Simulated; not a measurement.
C₁₂H₂₄Cl₃FeO₃⁻, that is fac-FeCl3(THF)3 with one electron more. Total charge -1; quintet. Geometry PBE-D4/def2-SVP, that of the neutral sextet; atoms count from 1.

```xyz
43

Fe    0.621   -0.721    1.340
Cl    2.149    0.498    2.496
O    -1.096   -1.302   -0.079
C    -2.308   -0.504   -0.100
C    -3.414   -1.463   -0.527
C    -2.952   -2.766    0.136
C    -1.447   -2.719   -0.094
H    -2.147    0.352   -0.784
H    -2.490   -0.118    0.925
H    -4.414   -1.123   -0.192
H    -3.442   -1.573   -1.633
H    -3.160   -2.737    1.226
H    -3.419   -3.676   -0.288
H    -0.848   -3.229    0.683
H    -1.161   -3.128   -1.090
Cl   -0.884   -1.277    2.945
O     1.556   -0.160   -0.686
C     1.139   -0.861   -1.886
C     2.333   -0.785   -2.831
C     3.502   -0.880   -1.842
C     3.009   -0.014   -0.689
H     0.216   -0.380   -2.264
H     0.912   -1.914   -1.614
H     2.321   -1.598   -3.584
H     2.352    0.185   -3.372
H     3.625   -1.926   -1.493
H     4.467   -0.530   -2.255
H     3.387   -0.319    0.305
H     3.240    1.064   -0.843
Cl    1.716   -2.679    0.991
O    -0.349    1.336    1.003
C     0.331    2.326    0.190
C    -0.167    3.673    0.702
C    -0.314    3.385    2.201
C    -0.893    1.975    2.197
H     0.100    2.118   -0.873
H     1.425    2.219    0.349
H     0.541    4.494    0.474
H    -1.149    3.932    0.252
H     0.683    3.375    2.689
H    -0.960    4.109    2.735
H    -0.610    1.364    3.074
H    -2.002    1.975    2.105
```

Single mean-field runs in def2-TZVP are fitted with def2-universal-jkfit.

(1) Estimate the Mulliken populations of the heavy atoms from the PBE0/def2-TZVP orbitals of the program.

(2) Where does the spin sit?

(3) And the Mayer bond orders between heavy atoms (over 0.3)?

Answers

(1) 
```json
{"atom": "Fe1", "charge (e)": "0.73", "spin (α − β)": "3.75", "d electrons": "6.37"}
{"atom": "Cl2", "charge (e)": "-0.62", "spin (α − β)": "0.07", "d electrons": "–"}
{"atom": "O3", "charge (e)": "-0.29", "spin (α − β)": "0.00", "d electrons": "–"}
{"atom": "C4", "charge (e)": "-0.07", "spin (α − β)": "0.01", "d electrons": "–"}
{"atom": "C5", "charge (e)": "-0.15", "spin (α − β)": "0.00", "d electrons": "–"}
{"atom": "C6", "charge (e)": "-0.16", "spin (α − β)": "0.00", "d electrons": "–"}
{"atom": "C7", "charge (e)": "-0.07", "spin (α − β)": "0.00", "d electrons": "–"}
{"atom": "Cl16", "charge (e)": "-0.61", "spin (α − β)": "0.08", "d electrons": "–"}
{"atom": "O17", "charge (e)": "-0.29", "spin (α − β)": "0.00", "d electrons": "–"}
{"atom": "C18", "charge (e)": "-0.07", "spin (α − β)": "0.01", "d electrons": "–"}
{"atom": "C19", "charge (e)": "-0.15", "spin (α − β)": "0.00", "d electrons": "–"}
{"atom": "C20", "charge (e)": "-0.16", "spin (α − β)": "0.00", "d electrons": "–"}
{"atom": "C21", "charge (e)": "-0.07", "spin (α − β)": "0.00", "d electrons": "–"}
{"atom": "Cl30", "charge (e)": "-0.61", "spin (α − β)": "0.08", "d electrons": "–"}
{"atom": "O31", "charge (e)": "-0.29", "spin (α − β)": "0.00", "d electrons": "–"}
{"atom": "C32", "charge (e)": "-0.06", "spin (α − β)": "0.00", "d electrons": "–"}
{"atom": "C33", "charge (e)": "-0.15", "spin (α − β)": "0.00", "d electrons": "–"}
{"atom": "C34", "charge (e)": "-0.16", "spin (α − β)": "0.00", "d electrons": "–"}
{"atom": "C35", "charge (e)": "-0.08", "spin (α − β)": "0.00", "d electrons": "–"}
```
Mulliken values depend strongly on the basis.

(2) Summed by element: Fe 3.75, Cl 0.23, O 0.00, C 0.02, H 0.01, of 4 unpaired in all. Largest on single atoms: Fe1 3.75, Cl30 0.08, Cl16 0.08.

(3) Fe1–Cl2 0.58 (2.27 Å); Fe1–Cl16 0.60 (2.27 Å); Fe1–Cl30 0.60 (2.27 Å); O3–C4 0.95 (1.45 Å); O3–C7 0.91 (1.46 Å); C4–C5 1.03 (1.53 Å); C5–C6 1.01 (1.53 Å); C6–C7 1.03 (1.52 Å); O17–C18 0.94 (1.45 Å); O17–C21 0.90 (1.46 Å); C18–C19 1.03 (1.52 Å); C19–C20 1.01 (1.53 Å); C20–C21 1.03 (1.52 Å); O31–C32 0.95 (1.45 Å); O31–C35 0.90 (1.46 Å); C32–C33 1.03 (1.52 Å); C33–C34 1.02 (1.53 Å); C34–C35 1.03 (1.52 Å).
